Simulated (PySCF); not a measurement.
**Computed vibrations of [Hf(CN)3]+**

[Hf(CN)3]+ (singlet). PySCF 2.14.0, RKS PBE0, Hf def2-SVP with ECP60, C def2-SVP, N def2-SVP; non-relativistic Hamiltonian with scalar-relativistic core potentials where named; density fitting; no spin-orbit coupling. Central differences of gradients.

```xyz
7

Hf    0.0000    0.0000   -0.3457
C     1.9093    0.0000    0.5631
N     2.9954    0.0000    0.9982
C    -0.9547    1.6535    0.5631
N    -1.4977    2.5941    0.9982
C    -0.9547   -1.6535    0.5631
N    -1.4977   -2.5941    0.9982
```

Run from Python with OMP_NUM_THREADS=2. Where DIIS fails, smearing, a level shift and second-order steps follow.
It took 49 s on 2 threads of Arm Neoverse V1, with other jobs on the host.

Q: What are the harmonic wavenumbers and infrared intensities?

A: Modes are labelled in C3v; negative numbers are unstable modes, those under 60 cm⁻¹ near the noise; a finer grid moves soft modes by up to 10 cm⁻¹.
```csv
cm⁻¹,km/mol,symmetry
55,9.7,a1
60,2.5,e
60,2.5,e
161,1.9,e
161,1.9,e
173,0.0,a2
208,1.9,a1
244,0.1,e
244,0.1,e
468,88.0,e
468,88.0,e
470,15.7,a1
2263,437.8,e
2263,437.8,e
2276,72.1,a1
```

Q: Is this a minimum?

A: Yes, within the noise of the softest modes. Ideal gas at 298.15 K and 1 bar: S = 412.2 J/(mol K), Cp = 120.8 J/(mol K), H − H(0 K) = 27.2 kJ/mol (rigid rotor, harmonic modes, spin degeneracy alone; the modes under 60 cm⁻¹ make these uncertain).
